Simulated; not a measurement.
fac-W(CS)3(CO)3 (WC₆S₃O₃). The state is a singlet with charge 0. Geometry PBE-D4/def2-SVP; atoms count from 1.

```csv
atom,x (Å),y (Å),z (Å)
W1,0.0233,-0.0513,-0.0400
C2,-1.3743,1.3309,-0.5755
S3,-2.4422,2.4069,-0.9534
C4,1.4780,-1.4644,0.5543
O5,2.2760,-2.2250,0.9028
C6,-0.9164,-0.2701,1.7543
S7,-1.6398,-0.3995,3.1330
C8,0.9924,0.2240,-1.8979
O9,1.5193,0.4021,-2.9115
C10,1.1541,1.4397,0.7653
S11,1.9901,2.5962,1.4012
C12,-1.1881,-1.5815,-0.8512
O13,-1.8724,-2.4080,-1.2816
```

In the def2 sets W takes a core potential; there is no spin–orbit coupling.

Estimate the Mulliken populations from the PBE0/def2-TZVP orbitals of the program.


| atom | charge (e) | d electrons |
| --- | --- | --- |
| W1 | 0.29 | 4.52 |
| C2 | -0.14 | – |
| S3 | -0.03 | – |
| C4 | 0.16 | – |
| O5 | -0.08 | – |
| C6 | -0.14 | – |
| S7 | -0.03 | – |
| C8 | 0.16 | – |
| O9 | -0.08 | – |
| C10 | -0.14 | – |
| S11 | -0.03 | – |
| C12 | 0.16 | – |
| O13 | -0.08 | – |
Mulliken values depend strongly on the basis.

And the Mayer bond orders between heavy atoms (over 0.3)?

W1–C2 1.05 (2.04 Å); W1–C4 0.89 (2.11 Å); W1–C6 1.05 (2.04 Å); W1–C8 0.89 (2.11 Å); W1–C10 1.05 (2.04 Å); W1–C12 0.89 (2.11 Å); C2–S3 2.23 (1.56 Å); C4–O5 2.32 (1.16 Å); C6–S7 2.23 (1.56 Å); C8–O9 2.32 (1.16 Å); C10–S11 2.23 (1.56 Å); C12–O13 2.32 (1.16 Å).
